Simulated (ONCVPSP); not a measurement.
Pa (Z = 91), ONCV: configuration errors across variants

ONCVPSP 4.0.1 input, shortened (lines: element, Z, core and valence counts, functional; n l f; lmax; l rc ep ncon nbas qcut; lloc lpopt rc5 dvloc0; l nproj debl; icmod fcfact rcfact), PBEsol, scalar-relativistic:

```
  Pa 91.00   13    5  -116133      upf
    1    0    2.00
    2    0    2.00
    2    1    6.00
    3    0    2.00
    3    1    6.00
    3    2   10.00
    4    0    2.00
    4    1    6.00
    4    2   10.00
    4    3   14.00
    5    0    2.00
    5    1    6.00
    5    2   10.00
    5    3    2.00
    6    0    2.00
    6    1    6.00
    6    2    1.00
    7    0    1.50
    3
    0    2.50    0.00    4    8    4.50
    1    2.20    0.00    4    7    3.40
    2    4.00    0.00    4    9    3.30
    3    1.95    0.00    4    8    8.60
    4    5    1.55    2.00
    0    3    1.80
    1    1    2.50
    2    2    3.10
    3    2    3.60
    3    2.75    1.05
```

All-electron excitation energies from the reference (eV): (1) 5f2 6s2 6p6 6d1 7s2 -2.693; (2) 5f2 6s2 6p6 6d1 7s1 3.935; (3) 5f2 6s2 6p6 6d1 7s0 15.748; (4) 5f2 6s2 6p6 6d2 7s1 -0.819.

A true bound ghost makes a file unfit for plane-wave use even where its test errors are small: the radial tests pick states by their node count and pass the ghost by.

Errors AE − PS in meV (a dash: test not solved or not reliable):

```csv
change,(1),(2),(3),(4),bound ghosts,GHOST(+) flags above zero
base,+1.3,-2.6,-15,-3.2,none,"s, d"
core correction none,+1.3,-2.5,-14,-2.8,none,"s, d"
"d: ncon 3, nbas 8",+1.0,-3.0,-21,-2.7,none,"s, d"
"all radii but the core radius scaled by about 0.95 (s 2.38, p 2.08, d 3.80, f 1.86 bohr); local potential polynomial inside 1.48 bohr (lpopt 5, dvloc0 2 Ha)",+1.4,-2.3,-12,-3.6,none,"s, p, d"
s: debl 0.5,+1.3,-2.6,-15,-3.2,none,"s, d"
"local potential polynomial inside 1.55 bohr (lpopt 5, dvloc0 -3 Ha)",+1.3,-2.6,-18,-4.9,"p, s",d
```

Task: Give the same row for: s: qcut 5.3.

Result: +1.3, -2.5, -14, -2.5; bound ghosts: none; GHOST(+) flags above zero: s, d.

Time and hardware: 7 timed runs behind this took 6.7 to 6.9 s of wall time each (median 6.8 s), on one thread (processor not recorded).
